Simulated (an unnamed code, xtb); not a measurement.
One start relaxed at several levels (xtb for GFN2-xTB, else the unnamed code in def2-TZVP; correlated levels with the program's default frozen cores; the unnamed code runs unrestricted): BHN (intended: SMILES B=[N]), positions of B1 and N2 exchanged.

```xyz
3

B     -0.0570     0.8954    -0.8072
N      0.0016    -0.0229     0.0205
H      0.0554    -0.8725     0.7868
```
Charge 0, spin multiplicity 2.

Bonds are judged by distance (1.2 times the sum of covalent radii, 1.32 for bridging hydrogen, 1.5 where pieces are held stiffly; atoms across a flat four-ring of two O, N, S or halogen bridges, and doubly bridged s-block atoms, are not joined).

The multiplicity alone is fixed; the levels may sit in different spatial states.

| level | first stationary point | lowering from it (kcal/mol) | final structure | point group | B–N bonds (Å) | N–H bonds (Å) | lowest mode (cm⁻¹) | rough cost (core-s, shared machine) |
|---|---|---|---|---|---|---|---|---|
| GFN2-xTB | minimum | 0.0 | lost B–H; formed N–H (bonds: 1 B–N, 1 H–N) | C∞v | 1.242 | 0.993 | 473 | - |
| HF | minimum | 0.0 | lost B–H; formed N–H (bonds: 1 B–N, 1 H–N) | C∞v | 1.222 | 0.980 | 557 | 10 |
| r2SCAN | minimum | 0.0 | lost B–H; formed N–H (bonds: 1 B–N, 1 H–N) | C∞v | 1.237 | 0.993 | 422 | 20 |
| MP2 | minimum | 0.0 | lost B–H; formed N–H (bonds: 1 B–N, 1 H–N) | C∞v | 1.235 | 0.993 | 468 | 30 |
| CCSD(T) | minimum | 0.0 | lost B–H; formed N–H (bonds: 1 B–N, 1 H–N) | C∞v | 1.243 | 0.996 | 424 | 300 |

GFN2-xTB: The intended structure (SMILES B=[N]) lies 9.76 kcal/mol higher at this level.
GFN2-xTB: This xTB method has no spin polarisation; the multiplicity only sets the occupations.
HF: The intended structure (SMILES B=[N]) lies 12.0 kcal/mol higher at this level.
HF: At the end point <S²> = 0.83.
r2SCAN: The intended structure (SMILES B=[N]) lies 20.3 kcal/mol higher at this level.
r2SCAN: At the end point <S²> = 0.78.
MP2: The intended structure (SMILES B=[N]) lies 24.0 kcal/mol higher at this level.
MP2, CCSD(T): At the end point <S²> of the reference = 0.84.
CCSD(T): The intended structure (SMILES B=[N]) lies 18.2 kcal/mol higher at this level.
